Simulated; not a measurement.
All-electron atom: the protactinium ion Pa90+ in 1s1. Calculated with a radial shooting solver on a logarithmic mesh with Libxc functionals: scalar-relativistic Kohn-Sham, r2SCAN, spin-polarised, spherical densities, finite nucleus; open shells are filled with parallel spins first (spin-orbit coupling, left out, can overturn this in heavy ions); meta-GGA in the generalised Kohn-Sham scheme; Fermi nuclear charge, rms radius 5.6995 fm.

Radial electron density D(r) = 4 pi r^2 rho(r):

r (bohr)   D(r) (e/bohr)
0.0009887          8.738
0.001071           9.710
0.001151           10.66
0.001237           11.70
0.001329           12.82
0.001429           14.03
0.001535           15.33
0.001663           16.89
0.001787           18.39
0.001921           20.00
0.002064           21.71
0.002218           23.51
0.002384           25.42
0.002582           27.64
0.002775           29.73
0.002982           31.89
0.003205           34.11
0.003444           36.38
0.003731           38.93
0.004009           41.22
0.004309           43.48
0.00463            45.67
0.004976           47.77
0.005348           49.73
0.005793           51.70
0.006225           53.23
0.00669            54.48
0.00719            55.41
0.007726           55.97
0.008303           56.13
0.008995           55.80
0.009666           55.00
0.01039            53.72
0.01116            51.97
0.012              49.74
0.013              46.75
0.01397            43.65
0.01501            40.22
0.01613            36.53
0.01733            32.69
0.01863            28.77
0.02018            24.46
0.02169            20.72
0.0233             17.19
0.02504            13.95
0.02691            11.06
0.02892            8.551
0.03133            6.220
0.03367            4.528
0.03618            3.194
0.03889            2.177
0.04179            1.430
0.04491           0.9035
0.04865           0.5160
0.05228           0.2970
0.05618           0.1628

D(r) has 1 maximum, at r = 0.00824 bohr.

The run behind this took 0.03 s of wall time on one thread (processor not recorded).
